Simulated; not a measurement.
Species: neutral arsenic. Configuration: [Ar] 3d10 4s2 4p3.

Calculated with a radial shooting solver on a logarithmic mesh with Libxc functionals: scalar-relativistic Kohn-Sham, PBEsol, spin-polarised, spherical densities, point nucleus; open shells are filled with parallel spins first.

Energy parts (Ry):
total: -4518.53796
kinetic: 4605.12034
electron-nucleus: -10895.73408
Hartree: 1936.19570
exchange-correlation: -164.11993

Orbitals (lengths in bohr, moments of r in powers of bohr; r(90%) holds 90 % of the orbital's charge):
[
 {"orbital": "1s up", "occ.": "1", "eigenvalue (Ry)": "-860.6468", "r(90%)": "0.0814"},
 {"orbital": "1s down", "occ.": "1", "eigenvalue (Ry)": "-860.6382", "r(90%)": "0.0814"},
 {"orbital": "2s up", "occ.": "1", "eigenvalue (Ry)": "-109.1591", "r(90%)": "0.314"},
 {"orbital": "2s down", "occ.": "1", "eigenvalue (Ry)": "-109.1551", "r(90%)": "0.314"},
 {"orbital": "2p up", "occ.": "3", "eigenvalue (Ry)": "-95.74241", "r(90%)": "0.289"},
 {"orbital": "2p down", "occ.": "3", "eigenvalue (Ry)": "-95.73497", "r(90%)": "0.289"},
 {"orbital": "3s up", "occ.": "1", "eigenvalue (Ry)": "-13.93431", "r(90%)": "0.895"},
 {"orbital": "3s down", "occ.": "1", "eigenvalue (Ry)": "-13.92419", "r(90%)": "0.894"},
 {"orbital": "3p up", "occ.": "3", "eigenvalue (Ry)": "-9.78701", "r(90%)": "0.948"},
 {"orbital": "3p down", "occ.": "3", "eigenvalue (Ry)": "-9.77513", "r(90%)": "0.947"},
 {"orbital": "3d up", "occ.": "5", "eigenvalue (Ry)": "-2.96858", "r(90%)": "1.14"},
 {"orbital": "3d down", "occ.": "5", "eigenvalue (Ry)": "-2.94879", "r(90%)": "1.13"},
 {"orbital": "4s up", "occ.": "1", "eigenvalue (Ry)": "-1.11796", "r(90%)": "2.92"},
 {"orbital": "4s down", "occ.": "1", "eigenvalue (Ry)": "-0.94809", "r(90%)": "2.92"},
 {"orbital": "4p up", "occ.": "3", "eigenvalue (Ry)": "-0.43427", "r(90%)": "3.88"},
 {"orbital": "4p down", "occ.": "0", "eigenvalue (Ry)": "-0.26317", "r(90%)": "4.15"}
]

The highest occupied level is 4p up at -5.908 eV. The density falls to 0.001 e/bohr^3 at r = 4.34 bohr. Summed over all electrons, <r^2> = 40.53 bohr^2, which gives a Langevin (diamagnetic) susceptibility term of -32.1 x 10^-6 cm^3/mol.

The calculation behind this took 0.19 s of wall time on one thread (processor not recorded).
